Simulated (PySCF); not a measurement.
**Finite-field polarisability of Rb⁺ (rubidium, charge +1)**

[Kr], closed-shell 1S. Computed with PySCF 2.14 in aug-cc-pwCVTZ-X2C, with the spin-free X2C one-electron Hamiltonian (Gaussian nucleus). Frozen: [Ar] 3d10. Energy changes in a uniform field (μhartree):

```csv
axis,F (au),HF,MP2,CCSD,CCSD(T)
x,0.0047,-99.814,-101.932,-101.960,-102.262
x,0.0094,-399.326,-407.806,-407.919,-409.127
```

Task: Derive α along x at CCSD(T) from the two fields.

Result: With ΔE = −αF²/2 − γF⁴/24, α = −(16 ΔE(F) − ΔE(2F))/(6F²) = 9.258 bohr³.

Task: And the mean polarisability at each level?

Result: HF 9.036, MP2 9.228, CCSD 9.231, CCSD(T) 9.258 bohr³.
